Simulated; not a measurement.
`C[CH2][In]([F])[Cl]` + CH₃OH → `C[O][In]([F])[Cl]` + `CC` at 400 K and 1 bar (ligand exchange at the In–C bond).

Isolated molecules relaxed with PBE0-D4/def2-TZVP; ΔE leaves out vibrations. CCSD(T)/CBS is the MP2 limit (def2-TZVPP, def2-QZVPP) plus CCSD(T) − MP2 in def2-TZVPP, frozen cores. This one scheme is used for every species. def2 core potentials past Kr. For In outer-core shells are correlated without core-valence functions, which leaves a few kJ/mol of doubt a bond. Each species was taken in one conformer, which may not be the lowest.

| species | CCSD(T)/CBS energy (Eh) | H − E (kJ/mol) | S (J/(mol·K)) |
| --- | --- | --- | --- |
| `C[CH2][In]([F])[Cl]` | -828.58684 | 212.8 | 431.0 |
| CH₃OH | -115.61712 | 151.2 | 252.6 |
| `C[O][In]([F])[Cl]` | -864.49222 | 149.6 | 424.4 |
| `CC` | -79.71954 | 213.5 | 244.3 |

H − E and S are ideal-gas, rigid-rotor, harmonic terms from PBE0-D4/def2-TZVP, for one conformer and one mirror image of each species. 1 Eh = 2625.50 kJ/mol, R = 8.31446 J/(mol·K).

Q: By hand: ΔE, ΔH, ΔS and ΔG.

A: ΔE = (-864.49222) + (-79.71954) − (-828.58684) − (-115.61712) = -0.00780 Eh = -20.5 kJ/mol. Δ(H − E) = 149.6 + 213.5 − 212.8 − 151.2 = -0.9, so ΔH = -21.4 kJ/mol. ΔS = 424.4 + 244.3 − 431.0 − 252.6 = -14.9 J/(mol·K). ΔG = -21.4 − 400 × (-14.9)/1000 = -15.4 kJ/mol.

Q: By hand: the equilibrium constant, and the temperature at which ΔG would vanish if ΔH and ΔS stayed fixed.

A: log₁₀ K = −ΔG/(RT ln 10) = 2.0. ΔG = 0 at ΔH/ΔS = 1436 K, though so small a ΔS makes that figure unsure.

The number of gas molecules stays the same, so ΔS is small and ΔH decides. A doubt of 5 kJ/mol in ΔE shifts log₁₀ K by 0.7 here. Other conformers and mirror images would add mixing entropy, several J/(mol·K) or more a flexible species. Modes under 60 cm⁻¹, often nearly free rotors, make the harmonic entropy too high. These are equilibria of isolated gas molecules and say nothing of rates. Largest T1 diagnostic: 0.016 (customary marks: 0.02 for closed shells, 0.045 for open ones).

Wall-clock times of runs on species here (6 to 10 atoms): PBE0-D4/def2-TZVPP single point (4 runs), 0.65 to 3.9 s each on 2 to 4 threads; PBE0-D4/def2-TZVP relaxation (4 runs), 2.7 to 91 s each on 2 to 4 threads; MP2/def2-QZVPP single point (2 runs), 15 to 25 s each on 4 threads; PBE0-D4/def2-TZVP vibrational analysis (4 runs), 20 s to 3.2 min each on 2 to 4 threads; CCSD(T)/def2-TZVPP single point (4 runs), 6 s to 5.2 min each on 2 to 4 threads; CCSD(T)/def2-QZVPP single point (2 runs), 87 s to 4.8 min each on 2 threads. They ran on Arm Neoverse V1 or Arm Neoverse V2 (where recorded). Some hosts were shared with other jobs. The program was a development build.
